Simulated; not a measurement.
One start relaxed at several levels (unnamed code in def2-TZVP with def2 ECPs; PBE unrestricted, r2SCAN unrestricted, B3LYP (VWN5) unrestricted, PBE0 unrestricted): TeF4, multiplicity 1.

```xyz
5

Te     0.0008     0.0113     0.6739
F      1.0116     1.4011    -0.1829
F      1.3897    -1.0107    -0.1501
F     -0.9826    -1.4065    -0.1694
F     -1.4195     1.0048    -0.1715
```
Charge 0, spin multiplicity 1.

Bonds are judged by distance (1.2 times the sum of covalent radii, 1.32 for bridging hydrogen, 1.5 where pieces are held stiffly; atoms across a flat four-ring of two O, N, S or halogen bridges, and doubly bridged s-block atoms, are not joined).

```json
[
 {"level": "PBE", "first stationary point": "minimum", "lowering from it (kcal/mol)": "0.0", "final structure": "same bonds, four-coordinate with largest angles of 167° and 100°", "point group": "C2v", "F–Te bonds (Å)": "1.879 to 1.947", "lowest mode (cm⁻¹)": "113", "rough cost (core-s, shared machine)": "200"},
 {"level": "r2SCAN", "first stationary point": "minimum", "lowering from it (kcal/mol)": "0.0", "final structure": "same bonds, four-coordinate with largest angles of 163° and 100°", "point group": "C2v", "F–Te bonds (Å)": "1.853 to 1.918", "lowest mode (cm⁻¹)": "118", "rough cost (core-s, shared machine)": "300"},
 {"level": "B3LYP (VWN5)", "first stationary point": "minimum", "lowering from it (kcal/mol)": "0.0", "final structure": "same bonds, four-coordinate with largest angles of 165° and 100°", "point group": "C2v", "F–Te bonds (Å)": "1.861 to 1.930", "lowest mode (cm⁻¹)": "120", "rough cost (core-s, shared machine)": "300"},
 {"level": "PBE0", "first stationary point": "minimum", "lowering from it (kcal/mol)": "0.0", "final structure": "(withheld)", "point group": "C2v", "F–Te bonds (Å)": "(withheld)", "lowest mode (cm⁻¹)": "(withheld)", "rough cost (core-s, shared machine)": "300"}
]
```

Question: Estimate the withheld PBE0 entries.

Answer: 
- PBE0, final structure: same bonds, four-coordinate with largest angles of 163° and 101°
- PBE0, F–Te bonds (Å): 1.845 to 1.911
- PBE0, lowest mode (cm⁻¹): 121

No other multiplicity that converged ends lower. At the end point <S²> = 0.00. Spin–orbit coupling is left out, which matters for heavy atoms.
